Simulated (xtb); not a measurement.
xtb input (GFN-FF):

```bash
xtb mol.xyz --gfnff --opt tight --chrg -1 --uhf 0
```
mol.xyz:
```
5

B     -0.00000000    -0.00000000    -0.00000000
H     -0.78294691    -0.83263902    -0.47144604
H      0.17161806    -0.23031944     1.20252034
H     -0.47175219     1.13430514    -0.13912829
H      1.08308104    -0.07134667    -0.59194601
```

Output:

```
           -------------------------------------------------
          |                Calculation Setup                |
           -------------------------------------------------

          ==================== Thresholds ====================
          CN  :   150.00000
          rep :   500.00000
          disp:  2500.00000
          HB1 :   250.00000
          HB2 :   450.00000

          Pauling EN used:
          Z : 1  EN :  2.20
          Z : 5  EN :  2.04
          electric field strengths (au): 0.000

           -------------------------------------------------
          |           Force Field Initialization            |
           -------------------------------------------------

          distances ...
          ----------------------------------------
          generating topology and atomic info file ...
          pair mat ...
          computing topology distances matrix with Floyd-Warshall algo ...
          making topology EEQ charges ...
          #fragments for EEQ constrain: 1
          ----------------------------------------
          generating topology and atomic info file ...
          pair mat ...
          computing topology distances matrix with Floyd-Warshall algo ...
          making topology EEQ charges ...
          #fragments for EEQ constrain: 1
          rings ...
          # BATM   0
          # H in HB   0

  atom   neighbors  erfCN metchar sp-hybrid imet pi  qest     coordinates
    1  B       4    3.36   0.06         3    0    0  -0.003   -0.000000   -0.000000   -0.000000
    2  H       1    0.92   0.03         0    0    0  -0.249   -1.479555   -1.573460   -0.890904
    3  H       1    0.92   0.03         0    0    0  -0.249    0.324311   -0.435241    2.272434
    4  H       1    0.92   0.03         0    0    0  -0.249   -0.891482    2.143526   -0.262914
    5  H       1    0.92   0.03         0    0    0  -0.249    2.046727   -0.134826   -1.118616

          #atoms :   5
          #bonds :   4
          #angl  :   6
          #tors  :   0
          #nmol  :   1
          #optfrag :   1
           -------------------------------------------------
          |                   G F N - F F                   |
          |          A general generic force-field          |
          |                  Version 1.0.3                  |
           -------------------------------------------------
          Number of HB bonds (bound hydrogen)     0
          Number of HB bonds (unbound hydrogen)   0
          Number of XB bonds                      0

 E+G (total)                   0 d,  0 h,  0 min,  0.000 sec
[...]
   *** GEOMETRY OPTIMIZATION CONVERGED AFTER 4 ITERATIONS ***

------------------------------------------------------------------------
 total energy gain   :        -0.0007587 Eh       -0.4761 kcal/mol
 total RMSD          :         0.0397318 a0        0.0210 Å
 total power (kW/mol):        -0.4979817 (step)-1311.1053 (real)
------------------------------------------------------------------------

 ANCopt (total)                0 d,  0 h,  0 min,  0.002 sec
 optimizer setup                ...        0 min,  0.000 sec (  9.804%)
 model hessian                  ...        0 min,  0.000 sec ( 13.082%)
 ANC generation                 ...        0 min,  0.000 sec ( 11.975%)
 coordinate transformation      ...        0 min,  0.000 sec (  4.412%)
 single point calculation       ...        0 min,  0.000 sec ( 14.447%)
 optimization log               ...        0 min,  0.000 sec ( 14.227%)
 hessian update                 ...        0 min,  0.000 sec (  0.889%)
 rational function              ...        0 min,  0.000 sec ( 14.642%)

================
 final structure:
================
5
 xtb: 6.7.1
B           -0.00000000017047        0.00000000190450        0.00000000014060
H           -0.76806063668702       -0.81680794724824       -0.46248237444033
H            0.16835506349649       -0.22594034835153        1.17965666398417
H           -0.46278270806032        1.11273845407173       -0.13648302538114
H            1.06248828142131       -0.06999015037646       -0.58069126430330

 Bond Distances (Angstroems)
 ---------------------------
B1-H2=1.2128         B1-H3=1.2128         B1-H4=1.2128         B1-H5=1.2128         H2-B1=1.2128         H3-B1=1.2128
H4-B1=1.2128         H5-B1=1.2128
 B  H  Rav=1.2128 sigma=0.0000  Rmin=1.2128  Rmax=1.2128     4

 selected bond angles (degree)
 --------------------
H3-B1-H2=109.47                H4-B1-H2=109.47                H4-B1-H3=109.47                H5-B1-H2=109.47
H5-B1-H3=109.47                H5-B1-H4=109.47

 selected dihedral angles (degree)
 ---------------------------------

           -------------------------------------------------
          |                Final Singlepoint                |
           -------------------------------------------------
         :::::::::::::::::::::::::::::::::::::::::::::::::::::
         ::                     SUMMARY                     ::
         :::::::::::::::::::::::::::::::::::::::::::::::::::::
         :: total energy              -1.413565625341 Eh    ::
         :: gradient norm              0.000015786651 Eh/a0 ::
         ::.................................................::
         :: bond energy               -0.421658900936 Eh    ::
         :: angle energy               0.001265372277 Eh    ::
         :: torsion energy             0.000000000000 Eh    ::
         :: repulsion energy           0.009585814349 Eh    ::
         :: electrostat energy        -1.001484872105 Eh    ::
         :: dispersion energy         -0.001273038927 Eh    ::
         :: HB energy                  0.000000000000 Eh    ::
         :: XB energy                  0.000000000000 Eh    ::
         :: bonded atm energy          0.000000000000 Eh    ::
         :: external energy            0.000000000000 Eh    ::
         :: add. restraining           0.000000000000 Eh    ::
         :: total charge              -1.000000000000 e     ::
         :::::::::::::::::::::::::::::::::::::::::::::::::::::

           -------------------------------------------------
          |                Property Printout                |
           -------------------------------------------------

molecular dipole:
                 x           y           z       tot (Debye)
 q only:       -0.000      -0.000       0.000       0.000
           -------------------------------------------------
          |                Geometry Summary                 |
           -------------------------------------------------

      molecular mass/u    :       14.8427910
   center of mass at/Å    :       -0.0000000       0.0000000       0.0000000
  moments of inertia/u·Å² :        0.3953769E+01   0.3953769E+01   0.3953769E+01
rotational constants/cm⁻¹ :        0.4263687E+01   0.4263687E+01   0.4263687E+01

 * 4 selected distances

     #   Z          #   Z                                           value/Å
     1   5 B        2   1 H                                       1.2128407
     1   5 B        3   1 H                                       1.2128407 (min)
     1   5 B        4   1 H                                       1.2128407
     1   5 B        5   1 H                                       1.2128407 (max)

 * 1 distinct bonds (by element types)

   Z      Z             #   av. dist./Å        max./Å        min./Å
   1 H    5 B           4     1.2128407     1.2128407     1.2128407

optimized geometry written to: xtbopt.xyz

           -------------------------------------------------
          | TOTAL ENERGY               -1.413565625341 Eh   |
          | GRADIENT NORM               0.000015786651 Eh/α |
           -------------------------------------------------
########################################################################
[WARNING] Runtime exception occurred
-1- gfnff_setup: Could not read topology file.
########################################################################

------------------------------------------------------------------------
------------------------------------------------------------------------
Note: The following floating-point exceptions are signalling: IEEE_UNDERFLOW_FLAG IEEE_DENORMAL
normal termination of xtb
 total:
 SCF:
 ANC optimizer:
```
